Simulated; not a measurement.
CH$_{3}$BFNOS, SMILES `OC1(S)NB1F`, 9 atoms. Charge 0, multiplicity 1. All runs use 4 threads of a server CPU on a shared host. Correlated methods freeze the cores.

Task: Give the basis size and wall time and peak host memory of each of these runs. RKS SPW92 (LDA)/def2-TZVPP energy; RKS ωB97M-V/def2-QZVPP energy; RKS B2PLYP (frozen core)/def2-TZVPP energy; RHF-CCSD(T)/def2-SVP energy; RHF-MP2/def2-QZVPP energy; RKS HSE06 (plane-wave form)-D4/def2-TZVPP energy; RKS ωB97M-V/def2-SVP energy; RHF-CCSD(T)/def2-TZVPP energy; RKS B3LYP-D4/def2-TZVPP energy and forces; RKS PBE0-D4/def2-TZVP frequencies; RKS PBE0-D4/def2-TZVP relaxation (10 steps); RKS PBE0-D4/def2-QZVPP energy. (Estimate.)

Result: The calculation gave: Other jobs shared the machine, so times are rough.

```
                                    level                    job  functions  wall time  peak host memory (GiB)
               RKS SPW92 (LDA)/def2-TZVPP                 energy        239      1.8 s                    0.31
RKS HSE06 (plane-wave form)-D4/def2-TZVPP                 energy        239      3.2 s                    0.61
                     RKS ωB97M-V/def2-SVP                 energy        103      3.8 s                    0.32
                  RKS B3LYP-D4/def2-TZVPP      energy and forces        239      4.1 s                    0.66
      RKS B2PLYP (frozen core)/def2-TZVPP                 energy        239        6 s                    0.63
                     RHF-CCSD(T)/def2-SVP                 energy        103      6.5 s                    0.49
                   RKS PBE0-D4/def2-QZVPP                 energy        445        9 s                     1.5
                   RKS ωB97M-V/def2-QZVPP                 energy        445       17 s                     1.8
                       RHF-MP2/def2-QZVPP                 energy        445       23 s                     2.6
                    RKS PBE0-D4/def2-TZVP  relaxation (10 steps)        210       53 s                    0.56
                   RHF-CCSD(T)/def2-TZVPP                 energy        239    2.4 min                     4.8
                    RKS PBE0-D4/def2-TZVP            frequencies        210      3 min                    0.57
```

B3LYP here is the variant with VWN-RPA as its local correlation; programs differ in this.

Wall-clock times of runs on this molecule (9 atoms): PBE0-D4/def2-SVP single point, 1.4 s; wB97M-V/def2-SVP single point, 3.8 s; CCSD(T)/def2-SVP single point, 6.5 s; wB97M-V/def2-TZVPP single point, 10 s; PBE0-D4/def2-TZVP relaxation, 53 s; PBE0-D4/def2-TZVP vibrational analysis, 3 min. They ran on 4 threads of virtual AMD Turin. The machines were shared, and the program was a development build.
